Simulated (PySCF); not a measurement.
Species: C5H8F2SSi.
Atom-mapped SMILES: `[F:1]/[CH:2]=[C:3](/[F:4])[C@@H:5]1[SiH2:6][CH2:7][C@@H:8]1[SH:9]`

Structure used (GFN2-xTB), in Å, numbered top down from 1:
```xyz
17
C5H8F2SSi angstrom
F     -2.963    1.011   -1.229
C     -2.665    0.509   -0.019
C     -1.462    0.015    0.239
F     -1.264   -0.492    1.480
C     -0.310   -0.101   -0.676
Si     0.667   -1.755   -0.412
C      1.724   -0.444    0.491
C      0.944    0.673   -0.212
S      0.568    2.142    0.828
H     -3.486    0.554    0.679
H     -0.640    0.192   -1.671
H     -0.006   -2.771    0.382
H      1.228   -2.248   -1.667
H      2.800   -0.399    0.338
H      1.535   -0.432    1.564
H      1.484    1.045   -1.084
H      1.840    2.513    0.959
```

NICS is the negative of the GIAO shielding at a point without a nucleus: at the ring centre (0) and 1 Å above and below it (1); zz is the component along the ring normal. Level: GIAO PBE0/pcSseg-1 (PySCF, non-relativistic, gas phase) on the GFN2-xTB geometry, one conformer.

Ring bond lengths (Å), with Mayer bond orders in brackets: C5–Si6 1.939 (0.85), Si6–C7 1.910 (0.93), C7–C8 1.534 (0.93), C8–C5 1.545 (0.95).

**Question.** What do the NICS probes read (ppm)?

**Answer.** 
```
        ring                                              type  NICS(0)  NICS(1), two faces  NICS(1)zz, two faces  rms pucker (Å)  centre to ring atoms, mean (Å)
C5–Si6–C7–C8  4-membered ring with Si; formal bonds all single     -0.5         -1.8 / -0.2             2.0 / 3.9            0.12                            1.22
```

**Question.** What can be read from them?

**Answer.** 
- C5–Si6–C7–C8: mean NICS(1)zz 3.0 ppm, near zero. C5, Si6, C7, C8 have four or more neighbours, so the value isn't read as a sign of a π ring current.

**Question.** What is the mean of the two in-plane components of NICS at the first NICS(1) probe listed for ring C5–Si6–C7–C8, 1 Å off the ring?

**Answer.** The isotropic value is a third of the trace: (3 × -1.8 − (2.0))/2 = -3.7 ppm.

**Question.** Give the inner angles of the rings and the Hirshfeld charges of the ring atoms.

**Answer.** 
- C5–Si6–C7–C8: C5 88.7° (-0.126 e), Si6 76.0° (+0.351 e), C7 90.1° (-0.172 e), C8 100.6° (-0.028 e); sum 355.5° against 360° for a flat convex ring.

The run took 88 s wall (grids of density and orbitals included) on an Arm Neoverse N1 with one thread, on a shared host, and the process peaked at 0.94 GiB of memory. This is the whole shielding run at PBE0/pcSseg-1, SCF included.
